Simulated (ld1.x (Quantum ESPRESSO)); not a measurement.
**PBE PAW dataset for In (Z = 49), scalar-relativistic all-electron reference.**

Input for ld1.x (Quantum ESPRESSO) 7.5:

```
&input
   title='In', zed=49., rel=1, dft='PBE', iswitch=3,
   config='[Kr] 4d10 5s2 5p0 5d-2',
   nld=3, rlderiv=2.70, eminld=-3.0, emaxld=5.0, deld=0.02
 /
 &inputp
   pseudotype=3, lpaw=.true., tm=.true., lloc=-1, rcloc=2.45,
   nlcc=.true., new_core_ps=.true., rcore=1.60,
   which_augfun='BESSEL', rmatch_augfun=1.50,
   file_pseudopw='In.UPF', file_wfcaegen='ae.wfc', file_wfcncgen='nc.wfc', file_beta='beta', file_chi='chi', file_wfcusgen='us.wfc'
 /
6
5S  1  0   2.00   0.00  1.50  2.00  0.0
5S  1  0   0.00   0.80  1.50  2.00  0.0
5P  2  1   0.00   0.00  1.70  2.40  0.0
5P  2  1   0.00   4.15  1.70  2.40  0.0
5D  3  2  -2.00   0.35  1.95  2.50  0.0
5D  3  2  -2.00   2.35  1.95  2.50  0.0
 &test
   configts(1)='5s2 5p0'
 /
```

Command:

```bash
ld1.x < In.in > In.out
```

The program printed (shortened: banner, matrices, multipoles, cross overlaps and the repeated all-electron block are left out):

```
[... start of the log left out ...]
     s(4P/4P) =  1.000000  <r> =   0.9219  <r2> =    0.9726  r(max) =   0.8152
     s(3D/3D) =  1.000000  <r> =   0.3243  <r2> =    0.1250  r(max) =   0.2581
     s(4D/4D) =  1.000000  <r> =   1.1783  <r2> =    1.6645  r(max) =   0.9354
     s(5S/5S) =  1.000000  <r> =   2.4822  <r2> =    7.0059  r(max) =   2.1079
     s(5P/5P) =  1.000000  <r> =   3.1915  <r2> =   11.6886  r(max) =   2.6397

     ------------------------ End of All-electron run ------------------------

     --------------------- Generating PAW atomic setup --------------------

      Generating local potential from pseudized AE potential:
      Matching radius rcloc =   2.4500

      Local pseudo, rcloc= 2.480 Estimated cut-off energy=     3.83 Ry

      Computing core charge for nlcc:

       r > 1.60 : true rho core
      Core charge pseudized with two Bessel functions
      Integrated core pseudo-charge :  17.41
      Wfc-us  5S rcutus= 1.980  Estimated cut-off energy=    11.02 Ry
      Wfc-us  5S rcutus= 1.980  Estimated cut-off energy=    13.84 Ry
      Wfc-us  5P rcutus= 2.419  Estimated cut-off energy=    12.56 Ry
      Wfc-us  5P rcutus= 2.419  Estimated cut-off energy=    24.92 Ry
      Wfc-us  5D rcutus= 2.480  Estimated cut-off energy=    16.89 Ry
      Wfc-us  5D rcutus= 2.480  Estimated cut-off energy=    19.86 Ry

     Required augmentation: BESSEL   radius:    1.500000
     Suggested rho cutoff for augmentation:  43.89 Ry

 %%%%%%%%%%%%%%%%%%%%%%%%%%%%%%%%%%%%%%%%%%%%%%%%%%%%%%%%%%%%%%%%%%%%%%%%%%%%%%
     Error in routine new_paw_hamiltonian (1):
     negative rho
 %%%%%%%%%%%%%%%%%%%%%%%%%%%%%%%%%%%%%%%%%%%%%%%%%%%%%%%%%%%%%%%%%%%%%%%%%%%%%%

     stopping ...
```

The run stopped because the spherical valence density built from the smooth waves and the augmentation charge turned negative at some radius.

The run took about 0.65 s on one core of a shared server CPU.
